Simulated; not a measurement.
Species: the thulium ion Tm+. Configuration: [Xe] 4f13 6s1. Method: scalar-relativistic Kohn-Sham, PBE, spin-polarised, spherical densities, finite nucleus; open shells are filled with parallel spins first (spin-orbit coupling, left out, can overturn this in heavy ions); Fermi nuclear charge, rms radius 5.2256 fm; computed with a radial shooting solver on a logarithmic mesh with Libxc functionals.

Radial electron density D(r) = 4 pi r^2 rho(r):

r (bohr),D(r) (e/bohr),spin D(r)
0.002896,27.33,0.00116
0.003371,33.27,0.00139
0.003924,40.06,0.00165
0.004568,47.63,0.00192
0.005318,55.83,0.00218
0.006241,64.79,0.00243
0.007266,73.19,0.00261
0.008459,80.86,0.00268
0.009847,87.17,0.00260
0.01146,91.44,0.00232
0.01345,93.23,0.00182
0.01566,92.27,0.00115
0.01823,89.27,0.000395
0.02123,85.48,-0.000270
0.02471,82.78,-0.000603
0.029,83.39,-0.000313
0.03376,88.72,0.000732
0.0393,98.58,0.00241
0.04575,110.7,0.00424
0.05326,120.8,0.00542
0.0625,124.7,0.00520
0.07276,119.7,0.00381
0.08471,108.7,0.00333
0.09861,98.06,0.00795
0.1148,94.71,0.0234
0.1336,100.5,0.0557
0.1568,109.9,0.114
0.1826,110.9,0.202
0.2126,98.00,0.332
0.2474,76.06,0.516
0.2881,57.70,0.753
0.338,52.34,1.03
0.3935,57.87,1.24
0.4581,62.72,1.34
0.5334,58.82,1.32
0.6209,46.97,1.21
0.7286,32.85,1.04
0.8483,22.99,0.848
0.9875,17.26,0.637
1.15,13.74,0.417
1.338,10.65,0.228
1.571,7.344,0.120
1.828,4.559,0.127
2.129,2.550,0.210
2.478,1.371,0.311
2.885,0.7880,0.373
3.358,0.5076,0.366
3.941,0.3268,0.287
4.588,0.1931,0.182
5.341,0.09580,0.0930
6.218,0.03814,0.0375
7.239,0.01158,0.0115
8.495,0.002324,0.00231
9.889,0.0003456,0.000344

D(r) has 4 maxima, at r = 0.0137, 0.0615, 0.171, 0.466 bohr, and minima at 0.0263, 0.112, 0.330 bohr, inside which lie 1.93, 11.11, 29.65 electrons.

The run behind this took 0.42 s of wall time on one thread (processor not recorded).
